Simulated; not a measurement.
Question: Species: Sg3+. Configuration: [Rn] 5f14 6d3. Calculated with a radial shooting solver on a logarithmic mesh with Libxc functionals: Dirac Kohn-Sham, Slater X-alpha with alpha = 0.592, spin-unpolarised, spherical densities, finite nucleus; open shells are shared between the two j in proportion to 2j + 1; Fermi nuclear charge, rms radius 5.97 fm (estimated from 0.836 A^(1/3) + 0.57 fm). Some entries of the table are withheld. Estimate them.

orbital,occ.,eigenvalue (hartree),<r> (bohr)
1s1/2,2,-6058.691,(1)
2s1/2,2,(2),0.04476
2p1/2,2,-1164.669,0.03527
2p3/2,4,-872.7205,0.04761
3s1/2,2,-316.2479,0.1178
3p1/2,2,-299.9276,(3)
3p3/2,4,-230.2881,(4)
3d3/2,4,-204.6308,0.1124
3d5/2,6,-191.9327,0.1185
4s1/2,2,-87.70979,0.2533
4p1/2,2,-79.91467,0.2493
4p3/2,4,-60.53709,0.2905
4d3/2,4,-48.30404,0.2827
4d5/2,6,-45.00451,0.2941
4f5/2,6,-28.89051,0.2745
4f7/2,8,-27.94532,0.2799
5s1/2,2,-21.93384,0.5071
5p1/2,2,-18.57328,0.5185
5p3/2,4,-13.25984,0.6030
5d3/2,4,-8.35741,0.6486
5d5/2,6,-7.58753,0.6761
6s1/2,2,-4.19931,1.087
6p1/2,2,-3.11231,1.185
6p3/2,4,-2.19091,1.439
5f5/2,6,-2.02377,0.8587
5f7/2,8,-1.88951,0.8832
6d3/2,1.2,(5),1.967
6d5/2,1.8,(6),2.078

Answer: 
(1) 1s1/2 <r> (bohr): 0.01089
(2) 2s1/2 eigenvalue (hartree): -1198.780
(3) 3p1/2 <r> (bohr): 0.1094
(4) 3p3/2 <r> (bohr): 0.1314
(5) 6d3/2 eigenvalue (hartree): -1.03146
(6) 6d5/2 eigenvalue (hartree): -0.96587

Timing: the run behind this took 0.27 s (wall time) on one thread (processor not recorded).
